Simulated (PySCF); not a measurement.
A species of formula C6H8O4 has this rotational fingerprint, computed with PBE0/pcSseg-1 in PySCF (dipole) on a GFN2-xTB geometry, gas phase:

```
Rotational constants : A = 2221, B = 1083, C = 920.4 MHz
Dipole components    : |μa| = 6.13 D, |μb| = 0.39 D, |μc| = 2.19 D
Inertial defect      : -145.29 u·Å²
κ                    : -0.75
```

Task: Which candidate fits, each taken in the one conformer that was computed?
A. `[CH3:1][C@@H:2]1[O:3][C:4](=[O:5])[C:6](=[O:7])[O:8][C@@H:9]1[CH3:10]` with C1–C2–O3–C4 -84°, C2–O3–C4–O5 -177°, O3–C4–C6–O7 150°, C4–C6–O8–C9 5°
B. `[CH3:1][C@@H:2]1[O:3][C:4](=[O:5])[C@@H:6]([CH3:7])[O:8][C:9]1=[O:10]` with C1–C2–O3–C4 -160°, C2–O3–C4–O5 -176°, O3–C4–C6–C7 -91°, C4–C6–O8–C9 -39° ((3R,6S)-3,6-dimethyl-1,4-dioxane-2,5-dione)
C. `[CH3:1][CH2:2][C@@H:3]1[CH2:4][O:5][C:6](=[O:7])[C:8](=[O:9])[O:10]1` with C1–C2–C3–C4 -68°, C2–C3–C4–O5 -59°, C3–C4–O5–C6 -39°, C4–O5–C6–O7 175°, O5–C6–C8–O9 -150°

Result: C. It is CC[C@@H]1COC(=O)C(=O)O1, an asymmetric top, point group C1. The candidates at the same level (rigid rotor, commonest isotopes):

```
                      SMILES  A (MHz)  B (MHz)  C (MHz)  μa (D)  μb (D)  μc (D)  Δ (u·Å²)  point group           rotor
C[C@@H]1OC(=O)[C@@H](C)OC1=O     2033     1250    914.7    0.26    0.65    2.73   -100.47           C1  asymmetric top
C[C@@H]1OC(=O)C(=O)O[C@@H]1C     2092     1224    978.5    6.48    1.66    0.45   -137.96           C1  asymmetric top
     CC[C@@H]1COC(=O)C(=O)O1     2221     1083    920.4    6.13    0.39    2.19   -145.29           C1  asymmetric top
```

`C[C@@H]1OC(=O)[C@@H](C)OC1=O` has B 15 % too high; `C[C@@H]1OC(=O)C(=O)O[C@@H]1C` has B 13 % too high. No structure here is proved a minimum.

Timing: 3 timed runs behind this (PBE0/pcSseg-1 NMR shielding; inputs of 18 atoms) needed 27 to 99 s of wall time each, on one thread of AMD EPYC 9R14 or Arm Neoverse V1 (where recorded). Some hosts were shared with other jobs.
